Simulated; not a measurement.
The same group exchange along the group O, S, Se.

Gas-phase electronic energies from the program, PBE0-D4/def2-TZVP geometries. CCSD(T)/CBS is the MP2 limit (def2-TZVPP, def2-QZVPP) plus CCSD(T) − MP2 in def2-TZVPP, frozen cores. Small cases extrapolate CCSD(T) itself. For Se outer-core shells are correlated without core-valence functions, which leaves a few kJ/mol of doubt a bond. Scalar relativity is left out up to krypton. Each species was taken in one conformer, which may not be the lowest.

```csv
reaction,CCSD/CBS(def2) (kJ/mol),CCSD(T)/CBS(def2) (kJ/mol)
`N=CO` + `C#CC` → `C#CCO` + `C=N`,96,97
`N=CS` + `C#CC` → `C#CCS` + `C=N`,44,46
`N=C[SeH]` + `C#CC` → `C#CC[SeH]` + `C=N`,29,30
```

Largest T1 diagnostic: 0.014, for `N=CO`.

Extrapolated directly: `N=CO` + `C#CC` → `C#CCO` + `C=N`.

Wall times of runs on species here: PBE0-D4/def2-TZVP vibrational analysis (7 runs), 11 s to 2.6 min each. They ran on 2 to 4 threads of various AMD EPYC and Arm Neoverse processors (where recorded). Some shared hosts; development build.
